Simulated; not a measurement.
Gas-phase electronic energies from the program, PBE0-D4/def2-TZVP geometries. CCSD(T)/CBS is the MP2 limit (def2-TZVPP, def2-QZVPP) plus CCSD(T) − MP2 in def2-TZVPP, frozen cores. DFT in def2-TZVPP. One conformer a species, not always the lowest.

`CC(O)(F)[SiH2]F` + `CC[SiH2]C` → `CC[SiH2][SiH2]F` + `CC(C)(O)F`  (formal exchange of groups at the Si–C bond)

`CC(O)(F)[SiH2]F`:

```xyz
12

C    -0.877   -1.058    0.208
C    -0.288    0.212   -0.351
O     0.076    0.099   -1.676
F    -1.279    1.212   -0.236
Si    1.203    0.921    0.606
F     2.337   -0.206    0.685
H    -1.750   -1.350   -0.386
H    -1.201   -0.917    1.240
H    -0.138   -1.860    0.174
H    -0.603   -0.394   -2.153
H     0.777    1.238    1.989
H     1.744    2.102   -0.100
```

`CC[SiH2]C`:

```xyz
14

C     0.456   -0.634   -1.640
C    -0.518   -0.992   -0.522
Si   -0.868    0.422    0.664
C     0.691    1.019    1.513
H     1.433   -0.345   -1.245
H     0.617   -1.474   -2.321
H     0.086    0.204   -2.237
H    -0.137   -1.840    0.059
H    -1.474   -1.323   -0.942
H    -1.481    1.553   -0.093
H    -1.855   -0.023    1.690
H     1.160    0.211    2.080
H     0.469    1.833    2.207
H     1.419    1.390    0.786
```

`CC[SiH2][SiH2]F`:

```xyz
14

C     0.222   -1.784    1.475
C    -0.427   -0.889    0.423
Si    0.649    0.566   -0.090
Si   -0.402    1.919   -1.689
F    -1.809    2.445   -1.109
H     0.447   -1.226    2.387
H    -0.432   -2.616    1.750
H     1.161   -2.209    1.112
H    -0.669   -1.467   -0.476
H    -1.379   -0.492    0.791
H     1.927    0.083   -0.693
H     0.999    1.394    1.099
H    -0.698    1.164   -2.938
H     0.412    3.112   -2.044
```

`CC(C)(O)F`:

Z-matrix (Å, degrees):
```
C
C 1 1.513
H 1 1.091 2 110.1
H 1 1.090 2 110.6 3 120.6
H 1 1.093 2 109.9 3 -120.0
C 2 1.507 1 114.3 3 -62.1
O 2 1.382 1 112.4 3 61.2
F 2 1.400 1 106.4 3 179.4
H 6 1.090 2 109.2 1 -179.0
H 6 1.090 2 110.1 1 -59.1
H 6 1.090 2 110.1 1 61.5
H 7 0.962 2 108.6 1 48.2
```

Task: Is it downhill or uphill in electronic energy at CCSD(T)/CBS, and by how much? (Best estimate.)

Result: the program gave: Nearly level: ΔE = -1.1 kJ/mol.

Task: What do these levels give: PBE-D4, ωB97M-V, B2PLYP, r2SCAN, PBE0, SCS-MP2/def2-QZVPP? (Best estimate.)

Result: The calculation gave: PBE-D4 -5.3, ωB97M-V 6.3, B2PLYP 1.4, r2SCAN -2.5, PBE0 -8.8, SCS-MP2/def2-QZVPP 3.2 kJ/mol.

Largest T1 diagnostic among the species: 0.012.

In def2-TZVPP, CCSD(T) changes the Hartree–Fock value by +3.5 kJ/mol (the triples alone add +0.6 kJ/mol) and MP2 changes it by +9.5 kJ/mol. The D4 term adds +3.1 kJ/mol with B3LYP and +1.6 kJ/mol with PBE0; it sums over pairs of atoms, weighted by their polarisabilities, and B3LYP, whose exchange is more repulsive, gets the larger term.

B3LYP here is the variant with VWN-RPA as its local correlation; programs differ in this.

Wall times of runs on species here (12 to 14 atoms): PBE-D4/def2-TZVPP single point (4 runs), 1.8 to 3.3 s each; PBE0-D4/def2-TZVPP single point (4 runs), 1.9 to 4.4 s each; wB97M-V/def2-TZVPP single point (4 runs), 7 to 16 s each; MP2/def2-QZVPP single point (4 runs), 18 to 35 s each; PBE0-D4/def2-TZVP vibrational analysis (2 runs), 1.9 to 2.4 min each; CCSD(T)/def2-TZVPP single point (4 runs), 76 s to 15 min each. They ran on 4 threads of various Arm Neoverse and Intel Xeon processors. The hosts were shared with other jobs. The program was a development build.
